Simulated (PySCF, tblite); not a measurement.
Isomers of [C5H4NO4]- (charge -1), one GFN2-xTB conformer each. Single-point energies are computed at PBE0/pcSseg-1 (PySCF, gas phase, no added dispersion term), electronic only.

| SMILES | GFN2-xTB relative energy (kJ/mol) |
| --- | --- |
| N#C[C@H](COC=O)C(=O)[O-] | 0.0 |
| N#C[C@@H](CC(=O)[O-])OC=O | 39.2 |

Conformers: `[N:1]#[C:2][C@H:3]([CH2:4][O:5][CH:6]=[O:7])[C:8](=[O:9])[O-:10]` (charge -1) with C2–C3–C4–O5 55°, C3–C4–O5–C6 105°, C4–O5–C6–O7 4°, C2–C3–C8–O9 -93°; `[N:1]#[C:2][C@@H:3]([CH2:4][C:5](=[O:6])[O-:7])[O:8][CH:9]=[O:10]` (charge -1) with N1–C2–C3–C4 153°, C2–C3–C4–C5 30°, C3–C4–C5–O6 164°, C2–C3–O8–C9 125°, C3–O8–C9–O10 1°.

What does PBE0/pcSseg-1 give for the same structures?

| SMILES | PBE0/pcSseg-1 E (Eh) | PBE0/pcSseg-1 (kJ/mol) | GFN2-xTB (kJ/mol) | point group |
| --- | --- | --- | --- | --- |
| N#C[C@H](COC=O)C(=O)[O-] | -548.00099 | 0.0 | 0.0 | C1 |
| N#C[C@@H](CC(=O)[O-])OC=O | -547.97351 | 72.1 | 39.2 | C1 |

Both levels put the same isomer lowest. 

What happens when harmonic zero-point energies from GFN2-xTB frequencies are added?

```json
{"SMILES": "N#C[C@H](COC=O)C(=O)[O-]", "ZPE (kJ/mol)": "230.1", "electronic (kJ/mol)": "0.0", "with ZPE (kJ/mol)": "0.0"}
{"SMILES": "N#C[C@@H](CC(=O)[O-])OC=O", "ZPE (kJ/mol)": "231.8", "electronic (kJ/mol)": "72.1", "with ZPE (kJ/mol)": "73.8"}
```

The zero-point energies span 1.7 kJ/mol. The order is unchanged.

Wall time of the runs with 14 atoms in the input: PBE0/pcSseg-1 NMR shielding in PySCF (2 runs), 28 s each. They ran on one thread of Arm Neoverse V1 or Arm Neoverse V2. The times give a sense of scale. The hosts were shared, so the times are rough.
